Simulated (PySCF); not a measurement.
Predicted microwave data (PBE0-D3(BJ)/def2-SVP geometry optimisation, gas phase (PySCF)) for one isomer of C4H5B:

* Rotational constants: A = 35872, B = 2238, C = 2106 MHz
* Dipole components: |μa| = 2.36 D, |μb| = 0.01 D, |μc| = 0.01 D
* Inertial defect: -0.01 u·Å²
* κ: -0.99

Question: Which candidate fits, each taken in the one conformer that was computed?
A. `BC#CC=C`
B. `[CH:1]#[C:2][BH:3][CH:4]=[CH2:5]` with C2–B3–C4–C5 -1°
C. `BC(=C)C#C`
D. `C1C=CBC=1`
E. `C(/C#C)=C/B`

Answer: A. It is BC#CC=C, a near-prolate asymmetric top. The candidates at the same level (rigid rotor, commonest isotopes):

```
   SMILES  A (MHz)  B (MHz)  C (MHz)  μa (D)  μb (D)  μc (D)  Δ (u·Å²)  point group                        rotor
  BC#CC=C    35872     2238     2106    2.36    0.01    0.01     -0.01      near Cs  near-prolate asymmetric top
BC(=C)C#C    10233     3976     2864    0.18    1.16    0.00      0.00           Cs               asymmetric top
  C#CBC=C    12794     3196     2557    0.33    1.30    0.00      0.00           Cs               asymmetric top
B1C=CC=C1     9171     7654     4172    0.00    1.01    0.00      0.00          C2v               asymmetric top
B/C=C\C#C    12756     3397     2683    0.99    0.99    0.00      0.00           Cs               asymmetric top
```

`B1C=CC=C1` has B 242 % too high; `B/C=C\C#C` has A 64 % too low; `C#CBC=C` has A 64 % too low; `BC(=C)C#C` has B 78 % too high. No structure here is proved a minimum.

Time and hardware: 5 timed runs behind this (PBE0-D3(BJ)/def2-SVP geometry optimisation; inputs of 10 atoms) took 7.9 to 36 s of wall time each (median 18 s), on one thread of Intel Xeon 6975P-C (where recorded). Some hosts were shared with other jobs.
